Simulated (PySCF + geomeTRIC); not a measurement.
Species: [Ti(N(CH3)2)4] (charge 0, multiplicity 1).

Problem. Give a relaxed geometry from TPSS-D3(BJ)/def2-SVP (PySCF + geomeTRIC).

Solution. Several could match; the one computed here: the end point of this relaxation, one of several conformers.
Z-matrix (Å, degrees):
```
Ti
N 1 1.9177
C 2 1.4488 1 128.96
H 3 1.1026 2 110.15 1 -2.28
H 3 1.1129 4 108.18 2 122.47
H 3 1.1135 4 107.83 5 115.27
C 2 1.4539 3 113.83 4 -178.89
H 7 1.1059 2 110.01 3 177.69
H 7 1.1128 8 107.78 2 -122.33
H 7 1.1131 8 107.72 9 -115.38
N 1 1.9178 2 109.28 3 -13.07
C 11 1.4489 1 128.91 2 -107.01
H 12 1.1026 11 110.16 1 2.30
H 12 1.1129 13 108.18 11 -122.47
H 12 1.1135 13 107.83 14 -115.26
C 11 1.4539 12 113.82 13 178.88
H 16 1.1058 11 110.01 12 -177.67
H 16 1.1128 17 107.78 11 122.33
H 16 1.1131 17 107.72 18 115.38
N 1 1.9178 2 109.31 3 107.00
C 20 1.4489 1 128.90 2 12.75
H 21 1.1026 20 110.15 1 2.41
H 21 1.1129 22 108.18 20 -122.48
H 21 1.1135 22 107.83 23 -115.27
C 20 1.4539 21 113.83 22 178.86
H 25 1.1059 20 110.02 21 -177.57
H 25 1.1128 26 107.78 20 122.34
H 25 1.1131 26 107.71 27 115.38
N 1 1.9179 2 109.74 3 -133.00
C 29 1.4488 1 128.94 2 -133.09
H 30 1.1026 29 110.17 1 -2.35
H 30 1.1129 31 108.18 29 122.48
H 30 1.1135 31 107.82 32 115.26
C 29 1.4540 30 113.82 31 -178.92
H 34 1.1059 29 110.02 30 177.58
H 34 1.1128 35 107.78 29 -122.33
H 34 1.1131 35 107.72 36 -115.38
```
